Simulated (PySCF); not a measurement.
Isomers of C5H15NSi3, mass 173.051 u with the commonest isotopes. Method: PBE0/pcSseg-1 in PySCF (dipole) on a GFN2-xTB geometry, gas phase. One conformer each, none proved a minimum here; rigid rotors.

Question: Order these by rotational constant A, smallest first.
A. `[CH2:1]=[C:2]([CH3:3])[C@:4]1([N:5]([SiH3:6])[SiH3:7])[CH2:8][SiH2:9]1` with C1–C2–C4–N5 126°, C2–C4–N5–Si6 -62°
B. `[CH3:1]/[CH:2]=[CH:3]\[Si@@H:4]1[CH2:5][CH2:6][SiH2:7][SiH2:8][NH:9]1` with C2–C3–Si4–C5 -174°, C3–Si4–C5–C6 180°, Si4–C5–C6–Si7 69°, C5–C6–Si7–Si8 -48°, C6–Si7–Si8–N9 23°
C. `[CH:1]#[C:2][C@@:3]([CH3:4])([SiH2:5][CH3:6])[N:7]([SiH3:8])[SiH3:9]` with C2–C3–Si5–C6 -56°, C2–C3–N7–Si8 158°

Answer: A (1107 MHz), C (1240 MHz), B (1814 MHz).

Question: Order these by radius of gyration √(Σ m r²/M), largest first.
A. `[CH:1]#[C:2][C@@:3]([CH3:4])([SiH2:5][CH3:6])[N:7]([SiH3:8])[SiH3:9]` with C2–C3–Si5–C6 -56°, C2–C3–N7–Si8 158°
B. `[CH2:1]=[C:2]([CH3:3])[C@:4]1([N:5]([SiH3:6])[SiH3:7])[CH2:8][SiH2:9]1` with C1–C2–C4–N5 126°, C2–C4–N5–Si6 -62°
C. `[CH3:1]/[CH:2]=[CH:3]\[Si@@H:4]1[CH2:5][CH2:6][SiH2:7][SiH2:8][NH:9]1` with C2–C3–Si4–C5 -174°, C3–Si4–C5–C6 180°, Si4–C5–C6–Si7 69°, C5–C6–Si7–Si8 -48°, C6–Si7–Si8–N9 23°

Answer: C (2.547 Å), A (2.308 Å), B (2.208 Å).

Question: Order these by rotational constant B, smallest first.
A. `[CH2:1]=[C:2]([CH3:3])[C@:4]1([N:5]([SiH3:6])[SiH3:7])[CH2:8][SiH2:9]1` with C1–C2–C4–N5 126°, C2–C4–N5–Si6 -62°
B. `[CH3:1]/[CH:2]=[CH:3]\[Si@@H:4]1[CH2:5][CH2:6][SiH2:7][SiH2:8][NH:9]1` with C2–C3–Si4–C5 -174°, C3–Si4–C5–C6 180°, Si4–C5–C6–Si7 69°, C5–C6–Si7–Si8 -48°, C6–Si7–Si8–N9 23°
C. `[CH:1]#[C:2][C@@:3]([CH3:4])([SiH2:5][CH3:6])[N:7]([SiH3:8])[SiH3:9]` with C2–C3–Si5–C6 -56°, C2–C3–N7–Si8 158°

Answer: B (574.7 MHz), C (791.6 MHz), A (946.8 MHz).

```
                              SMILES  point group  Ia (u·Å²)  Ib (u·Å²)  Ic (u·Å²)      κ  μa (D)  μb (D)  μc (D)
      C/C=C\[Si@@H]1CC[SiH2][SiH2]N1           C1     278.58     879.39    1086.40  -0.84    1.39    0.06    0.17
 C#C[C@@](C)([SiH2]C)N([SiH3])[SiH3]           C1     407.48     638.40     798.42  -0.48    1.29    0.03    0.64
C=C(C)[C@]1(N([SiH3])[SiH3])C[SiH2]1           C1     456.46     533.77     697.75   0.16    0.65    0.46    0.14
```

Run times: 3 timed runs behind this (PBE0/pcSseg-1 NMR shielding; inputs of 24 atoms) took 67 s to 2.8 min of wall time each, on one thread of various Arm Neoverse and Intel Xeon processors. The hosts were shared with other jobs.
